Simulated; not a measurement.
A set of 12 reactions (group exchange), with CCSD(T)/CBS values in kJ/mol:

```tsv
reaction	ΔE
`B[CH2][Zn][AlH][SiH3]` + `CC(F)S` → `F[CH](S)[AlH][SiH3]` + `B[CH2][Zn][CH3]`	15.1
`B[SiH2][SiH2][SiH3]` + `[SiH3][SiH2][SiH3]` → `[SiH3][SiH2][SiH2][SiH2][SiH2][SiH3]` + BH₃	-27.9
`C=C(Cl)[SiH2]S` + `[AlH3]` → `C=C(Cl)[SiH2][AlH2]` + H₂S	39.3
`CC(=O)CC(=O)C(C)C` + `CC(C)C` → `CC(C)C(=O)CC(=O)C(C)(C)C` + CH₄	-13.1
`CB(Cl)[SeH]` + `N[SiH](O)S` → `N[Si](O)(S)[SeH]` + `CBCl`	2.4
`[NH]=[W](=[NH])([OH])[Cl]` + CH₄ → `[CH3][W](=[NH])(=[NH])[OH]` + HCl	139.8
`CBNBN` + `CN(C)CO` → `CN(C)BN` + `CBNCO`	-9.3
`NC[SiH2][AlH2]` + `F/C=C/F` → `F/C=[C](\F)[AlH2]` + `NC[SiH3]`	-25.4
`NC[SiH2][AlH2]` + `C/C=C/N` → `C/C=[C](\N)[AlH2]` + `NC[SiH3]`	-13.3
`[BH2][GeH2][O][SiH2]F` + `CCC` → `CC[SiH2]F` + `[BH2][GeH2][O]C`	185.1
`F/C=[CH]/[AlH2]` + `N=C(O)[SiH2][SiH3]` → `[AlH2][SiH2][SiH3]` + `N=C(O)C=CF`	17.1
`FC(F)(F)[O][SnH3]` + `CC(F)Cl` → `C[C](F)(Cl)[SnH3]` + `OC(F)(F)F`	78.2
```

Computed with an electronic-structure code on PBE0-D4/def2-TZVP structures; ΔE is electronic, products minus reactants. CBS: MP2 limit from def2 TZ/QZ plus the TZ coupled-cluster correction, frozen cores. This one scheme is used for every species. Double bonds are as drawn, so ΔE can hold a change between cis and trans. DFT in def2-TZVPP. B3LYP here is the variant with VWN-RPA as its local correlation; programs differ in this. def2 core potentials past Kr. For Ge, Se, Sn, W outer-core shells are correlated without core-valence functions, which leaves a few kJ/mol of doubt a bond. Scalar relativity is left out up to krypton. Each species was taken in one conformer, which may not be the lowest. Close contacts that the SMILES don't draw, and that count in the energies: Al···S 2.55 Å in `F[CH](S)[AlH][SiH3]`; Al···Cl 2.59 Å in `C=C(Cl)[SiH2][AlH2]`.

**Question.** Give the mean, mean absolute and largest difference (level minus CCSD(T)/CBS, kJ/mol) for: PBE-D4, r2SCAN-D4, PBE0-D4, B3LYP-D4, ωB97X-V, PBE, r2SCAN, B3LYP, MP2/def2-TZVPP, CCSD/def2-TZVPP, HF/def2-QZVPP, MP2/def2-QZVPP, HF/CBS(def2), MP2/CBS(def2). (Estimate.)

**Answer.** The program gave:
```csv
level,mean,mean absolute,largest
PBE-D4,-3.0,8.4,-20.9
r2SCAN-D4,-0.5,4.5,11.0
PBE0-D4,-1.2,6.3,-14.2
B3LYP-D4,0.2,3.2,-7.2
ωB97X-V,0.6,2.7,-8.0
PBE,0.2,10.4,-20.4
r2SCAN,0.5,5.3,11.4
B3LYP,5.2,7.4,21.7
MP2/def2-TZVPP,-0.4,5.9,11.6
CCSD/def2-TZVPP,2.0,3.2,8.4
HF/def2-QZVPP,13.4,15.1,38.4
MP2/def2-QZVPP,-0.4,6.3,12.6
HF/CBS(def2),13.4,15.1,38.2
MP2/CBS(def2),-0.4,6.7,13.7
```

The largest T1 diagnostic in the set is 0.020, for `[CH3][W](=[NH])(=[NH])[OH]` (customary mark 0.02).

CCSD(T)/CBS is a level of theory with its own doubt, and the functionals carry their triple-zeta basis error, so these figures describe this set and don't rank the functionals.

Wall-clock times of runs on species here (2 to 30 atoms): PBE0-D4/def2-TZVPP single point (45 runs), 0.2 to 7 s each on 2 to 11 threads, plus one NVIDIA H100 GPU for 4 of the runs; r2SCAN-D4/def2-TZVPP single point (45 runs), 0.45 to 10 s each on 2 to 11 threads, plus one NVIDIA H100 GPU for 4 of the runs; MP2/def2-QZVPP single point (37 runs), 3.4 to 46 s each on 2 to 11 threads, plus one NVIDIA H100 GPU for 4 of the runs; PBE0-D4/def2-TZVP vibrational analysis (33 runs), 1.5 s to 4.3 min each on 2 to 4 threads, plus one NVIDIA H100 GPU for 2 of the runs. They ran on various AMD EPYC, Arm Neoverse and Intel Xeon processors (where recorded). Some hosts and some GPUs were shared with other jobs. The program was a development build.
